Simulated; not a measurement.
Geometry (Å), basis cc-pVQZ:
```xyz
17

C     -2.27486    -0.51736    -1.03479
C     -1.64989     0.21539     0.16518
C     -0.34876    -0.35785     0.59890
C      0.93185     0.37682     0.44359
C      1.35612     0.52541    -1.02466
O      1.92803    -0.32468     1.19069
H     -2.43113    -1.57271    -0.80410
H     -3.24118    -0.08178    -1.29838
H     -1.62453    -0.46209    -1.90932
H     -2.36667     0.17969     0.99588
H     -1.52729     1.27438    -0.08217
H     -0.29818    -1.37757     0.96022
H      0.80928     1.39243     0.85814
H      2.28374     1.10091    -1.10075
H      0.59173     1.05150    -1.59898
H      1.51362    -0.45833    -1.46864
H      2.77958     0.09661     1.03325
```

Output of a run of the program:

```
Functional definition: PBE
integrals: 8.12 GiB planned
3827 factors; integrals over basis functions are off by at most 1.0e-3 eV
0.84 GiB of the device are held for the grids
10.28 GiB of device memory are held for the factors and their scratch space
mean field: 10.92 GiB planned
mean field evaluation 1: about -7382.6388 eV, gradient 6.8e1 eV
mean field evaluation 2: about -7382.6305 eV, gradient 6.8e1 eV
mean field evaluation 4: about -7402.4514 eV, gradient 1.6e1 eV
mean field evaluation 8: about -7403.5273 eV, gradient 2.8e-1 eV
mean field evaluation 16: about -7403.5279 eV, gradient 5.8e-4 eV
mean field -7403.52785008 eV, -272.0746301989 hartree, gradient 4.4e-6 eV, S^2 0.753682; 1 other end points of the search recorded, 0 dependent functions left out
6 core orbitals not correlated
reference -7363.72380567 eV, -270.6118585470 hartree; 19, 18 occupied and 635, 636 virtual orbitals, 3827 factors
Total energy: -7416.63634038 eV, -272.5563583323 hartree
```

Task: Write an input that produces this run.

Result: This is not unique; one that fits is 
Input:
```yaml
crystal:
  periodic: [false, false, false]
  atoms:
    - {symbol: C, position_ang: [-2.27486008, -0.51736437, -1.03478591]}
    - {symbol: C, position_ang: [-1.64988732, 0.21539019, 0.16517997]}
    - {symbol: C, position_ang: [-0.34875673, -0.35784894, 0.59890388]}
    - {symbol: C, position_ang: [0.93184616, 0.37681533, 0.44359211]}
    - {symbol: C, position_ang: [1.35612331, 0.52540917, -1.02466243]}
    - {symbol: O, position_ang: [1.92803086, -0.32468170, 1.19068545]}
    - {symbol: H, position_ang: [-2.43113331, -1.57270680, -0.80410268]}
    - {symbol: H, position_ang: [-3.24118476, -0.08177839, -1.29837853]}
    - {symbol: H, position_ang: [-1.62453084, -0.46209101, -1.90931701]}
    - {symbol: H, position_ang: [-2.36666892, 0.17968772, 0.99588294]}
    - {symbol: H, position_ang: [-1.52729365, 1.27438447, -0.08216508]}
    - {symbol: H, position_ang: [-0.29817783, -1.37757272, 0.96022045]}
    - {symbol: H, position_ang: [0.80928359, 1.39243189, 0.85813628]}
    - {symbol: H, position_ang: [2.28373772, 1.10090834, -1.10074810]}
    - {symbol: H, position_ang: [0.59173285, 1.05150471, -1.59898499]}
    - {symbol: H, position_ang: [1.51362120, -0.45833453, -1.46863825]}
    - {symbol: H, position_ang: [2.77957512, 0.09661156, 1.03324575]}
basis:
  gaussian:
    orbitals: cc-pVQZ
hamiltonian:
  xc: pbe
magnetization: {spin_polarized: true, initial_magnetization: 1}
correlation: {method: rpa, electrons: outside_noble_gas}
```
